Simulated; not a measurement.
Input:

```yaml
crystal:
  lattice:
    - [0.0, 5.43, 5.43]
    - [5.43, 0.0, 5.43]
    - [5.43, 5.43, 0.0]
  atoms:
    - { symbol: Si, position: [0.0, 0.0, 0.0] }
    - { symbol: Si, position: [0.125, 0.125, 0.125] }
    - { symbol: Si, position: [0.0, 0.0, 0.5] }
    - { symbol: Si, position: [0.125, 0.125, 0.625] }
    - { symbol: Si, position: [0.0, 0.5, 0.0] }
    - { symbol: Si, position: [0.125, 0.625, 0.125] }
    - { symbol: Si, position: [0.0, 0.5, 0.5] }
    - { symbol: Si, position: [0.125, 0.625, 0.625] }
    - { symbol: Si, position: [0.5, 0.0, 0.0] }
    - { symbol: Si, position: [0.625, 0.125, 0.125] }
    - { symbol: Si, position: [0.5, 0.0, 0.5] }
    - { symbol: Si, position: [0.625, 0.125, 0.625] }
    - { symbol: Si, position: [0.5, 0.5, 0.0] }
    - { symbol: Si, position: [0.625, 0.625, 0.125] }
    - { symbol: Si, position: [0.5, 0.5, 0.5] }
    - { symbol: Si, position: [0.625, 0.625, 0.625] }
    - { symbol: P, position: [0.8736871, 0.8824282, 0.3688397], spin: 1.0 }
magnetization:
  spin_polarized: true
basis:
  ecutwfc: 420.0
kpoints:
  mp_grid: { grid: [2, 2, 2] }
hamiltonian:
  xc: pbe
  pseudopotentials: { kind: paw, paw: { folder: soft_1 } }
scf:
  occupations: { method: fermi_dirac, width: 0.05 }
  lower_state_search: "off"
relax:
  f_tol: 0.08
  max_steps: 25
  adjacent_minimum: "off"
```

Launched with:

```bash
$ dft run input.yaml --threads 1 --pin off --max-ram 3072MiB --backend cpu --events-out ev --progress --plain --runs-dir out
```

Hardware: 1 thread of AMD EPYC 7R43 64-Core Processor (Zen 3) (shared host).

Task: Roughly how long does this run take, and how much memory?

Result: 38 s, with a peak of 0.71 GiB, for 3 ionic steps.
